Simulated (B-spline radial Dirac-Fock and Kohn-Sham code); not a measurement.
**Satellites and hypersatellites of the K lines of At⁵⁰⁺**

System: astatine as At⁵⁰⁺, 1s2 2s2 2p6 3s2 3p6 3d10 4s2 4p5.

Calculated with a radial atomic solver, using Dirac-Fock (average of configuration) total-energy differences with a finite nucleus, the Breit interaction including its frequency dependence, and self-energy and vacuum-polarisation corrections. Each two-hole energy is an average over J within one jj subconfiguration, not an observable level; in light atoms, where LS coupling holds, the j-resolved values are not observed lines, and for a K spectator the Kα1 hypersatellite is nearly forbidden. No correlation.

Lines without a spectator: Kα2 (K-L2) 78954.1 eV, Kβ3 (K-M2) 91845.4 eV. Shifts in eV with one spectator hole (a dash: not computed, or left out as unreliable):

| spectator hole | Kα2 | Kβ3 |
| --- | --- | --- |
| K (1s) | +1222.8 | +1597.8 |
| L2 (2p1/2) | +166.8 | – |
| M2 (3p1/2) | – | +77.9 |
| M4 (3d3/2) | +6.68 | – |
| M5 (3d5/2) | +0.27 | – |
